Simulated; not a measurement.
Task: The mean radii <r> (bohr) of the occupied orbitals of an atom or ion are listed with their occupations. All-electron calculation, Dirac Kohn-Sham, BLYP, spin-unpolarised, spherical densities, finite nucleus; Fermi nuclear charge, rms radius of each element as measured or else 0.836 A^(1/3) + 0.57 fm. Program: a radial shooting solver on a logarithmic mesh with Libxc functionals.

| orbital | occ. | <r> |
|---|---|---|
| 1s1/2 | 2 | 0.01434 |
| 2s1/2 | 2 | 0.05946 |
| 2p1/2 | 2 | 0.04832 |
| 2p3/2 | 4 | 0.05814 |
| 3s1/2 | 2 | 0.1547 |
| 3p1/2 | 2 | 0.1455 |
| 3p3/2 | 4 | 0.1632 |
| 3d3/2 | 4 | 0.1410 |
| 3d5/2 | 6 | 0.1463 |
| 4s1/2 | 2 | 0.3376 |
| 4p1/2 | 2 | 0.3365 |
| 4p3/2 | 4 | 0.3724 |
| 4d3/2 | 4 | 0.3710 |
| 4d5/2 | 6 | 0.3820 |
| 4f5/2 | 6 | 0.3761 |
| 4f7/2 | 8 | 0.3817 |
| 5s1/2 | 2 | 0.7149 |
| 5p1/2 | 2 | 0.7478 |
| 5p3/2 | 4 | 0.8281 |
| 5d3/2 | 4 | 0.9451 |
| 5d5/2 | 6 | 0.9747 |
| 6s1/2 | 2 | 1.598 |
| 6p1/2 | 2 | 1.795 |
| 6p3/2 | 4 | 2.023 |
| 7s1/2 | 1 | 3.903 |
| 7p1/2 | 1 | 4.704 |

Name the element and its charge. Open shells, if any, fill j = l - 1/2 first.

Result: Z = 89, actinium, charge +1: Ac+ in [Rn] 7s1 7p1. The 1s radius gives Z: for a bare nucleus <r> = (2 gamma + 1)/(2Z) with gamma = sqrt(1 - (Z/c)^2), 0.01416 bohr for Z = 89, and screening makes it slightly larger (0.01434 here). The occupations add up to 88, and the charge is Z minus that.

The calculation behind this took 0.21 s of wall time on one thread (processor not recorded).
